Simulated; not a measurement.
Isolated molecules relaxed with PBE0-D4/def2-TZVP; ΔE leaves out vibrations. CCSD(T)/CBS is the MP2 limit (def2-TZVPP, def2-QZVPP) plus CCSD(T) − MP2 in def2-TZVPP, frozen cores. Functionals use def2-TZVPP. B3LYP here is the variant with VWN-RPA as its local correlation; programs differ in this. HSE06 is defined as in plane-wave codes. def2 core potentials past Kr. For In outer-core shells are correlated without core-valence functions, which leaves a few kJ/mol of doubt a bond. One conformer a species, not always the lowest.

Consider the ligand exchange at a B–O bond: `FB[O][InH2]` + `OC(F)(F)F` → `FBOC(F)(F)F` + `[OH][InH2]`.

`FB[O][InH2]`:

```xyz
7

F     1.227   -0.260   -0.888
B     0.949    0.958   -0.289
O    -0.139    1.020    0.440
In   -1.040   -0.838    0.389
H     1.734    1.834   -0.499
H    -0.532   -1.796    1.702
H    -2.199   -0.917   -0.855
```

`OC(F)(F)F`:

```xyz
6

O    -0.221    0.931    0.524
C    -0.129   -0.215   -0.166
F     0.736   -0.125   -1.186
F    -1.320   -0.510   -0.650
F     0.288   -1.235    0.596
H     0.646    1.154    0.881
```

`FBOC(F)(F)F`:

```xyz
8

F     1.188    1.868   -1.264
B     0.576    1.175   -0.335
O     0.219   -0.098   -0.689
C    -0.418   -0.926    0.169
F    -0.636   -2.078   -0.437
F     0.308   -1.153    1.262
F    -1.590   -0.424    0.556
H     0.354    1.637    0.738
```

`[OH][InH2]`:

Cartesian coordinates in Å:
```
O 1.194 -0.548 0.478
In -0.377 0.313 -0.392
H 0.981 -0.981 1.306
H -1.853 0.149 0.466
H 0.056 1.067 -1.858
```

```csv
level,ΔE (kcal/mol)
PBE0-D4,10.8
r2SCANh-D4,11.1
ωB97M-V,11.1
revPBE,10.0
B3LYP,10.1
HSE06,10.7
SCS-MP2/def2-TZVPP,11.1
CCSD(T)/def2-TZVPP,11.2
```

Q: What does CCSD(T)/CBS give? (Estimate.)

A: The calculation gave: +11.0 kcal/mol. The listed levels differ from it by -0.2, 0.1, 0.1, -1.0, -0.9, -0.3, 0.1, 0.2 kcal/mol.

Q: What do rigid-rotor, harmonic-oscillator terms from PBE0-D4/def2-TZVP frequencies (298.15 K, 1 bar) make of the CCSD(T)/CBS value? (An estimate is asked.)

A: The calculation gave: ΔZPE = -0.3 kcal/mol, ΔH = +10.7 kcal/mol, ΔS = -6 J/(mol·K), ΔG = +11.2 kcal/mol.

Largest T1 diagnostic among the species: 0.017.

In def2-TZVPP, CCSD(T) changes the Hartree–Fock value by +0.9 kcal/mol (the triples alone add +0.2 kcal/mol) and MP2 changes it by +1.0 kcal/mol. Leaving LDA and LC-ωPBE aside and taking each functional with its dispersion term where it has one, the values, not all of them listed here, spread over 1.6 kcal/mol, from BLYP-D4 to r2SCAN0-D4. From BLYP to BHLYP (50 % exact exchange), in def2-TZVPP and without D4, ΔE moves by +0.9 kcal/mol.

CCSD(T)/CBS has its own doubt, a few kJ/mol and more with outer-core shells, so smaller differences from it don't rank the levels.

Wall-clock times of runs on species here (5 to 8 atoms): PBE0-D4/def2-TZVPP single point (4 runs), 0.96 to 5 s each; r2SCANh-D4/def2-TZVPP single point (4 runs), 1.6 to 9 s each; BLYP-D4/def2-TZVPP single point (4 runs), 0.96 s to 2.4 min each; wB97M-V/def2-TZVPP single point (4 runs), 3.4 to 21 s each; PBE0-D4/def2-TZVP relaxation (4 runs), 7.5 to 68 s each; CCSD(T)/def2-TZVPP single point (4 runs), 9 s to 2.8 min each. They ran on 2 to 4 threads of various AMD EPYC, Arm Neoverse and Intel Xeon processors (where recorded). Some hosts were shared, and the program was a development build.
